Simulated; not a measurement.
Task: The mean radii <r> (bohr) of the occupied orbitals of an atom or ion are listed with their occupations. Method: Dirac Kohn-Sham, LDA (Slater exchange, Perdew-Wang correlation), spin-unpolarised, spherical densities, finite nucleus; Fermi nuclear charge, rms radius of each element as measured or else 0.836 A^(1/3) + 0.57 fm; computed with a radial shooting solver on a logarithmic mesh with Libxc functionals.

orbital  occ.      <r>
1s1/2       2  0.01506
2s1/2       2  0.06257
2p1/2       2  0.05104
2p3/2       4  0.06046
3s1/2       2   0.1627
3p1/2       2   0.1533
3p3/2       4   0.1704
3d3/2       4   0.1475
3d5/2       6   0.1527
4s1/2       2   0.3568
4p1/2       2   0.3564
4p3/2       4   0.3919
4d3/2       4   0.3926
4d5/2       6   0.4036
4f5/2       6   0.4044
4f7/2       8   0.4102
5s1/2       2   0.7693
5p1/2       2   0.8107
5p3/2       4   0.8957
5d3/2       4    1.058
5d5/2       6    1.094
6s1/2       2    1.864
6p1/2       2    2.228
6p3/2       4    2.594

Name the element and its charge. Open shells, if any, are shared by 2j + 1.

Result: Z = 86, radon, charge 0: Rn in [Rn]. The 1s radius gives Z: for a bare nucleus <r> = (2 gamma + 1)/(2Z) with gamma = sqrt(1 - (Z/c)^2), 0.01487 bohr for Z = 86, and screening makes it slightly larger (0.01506 here). The occupations add up to 86, and the charge is Z minus that.

Timing: the calculation behind this took 0.27 s of wall time on one thread (processor not recorded).
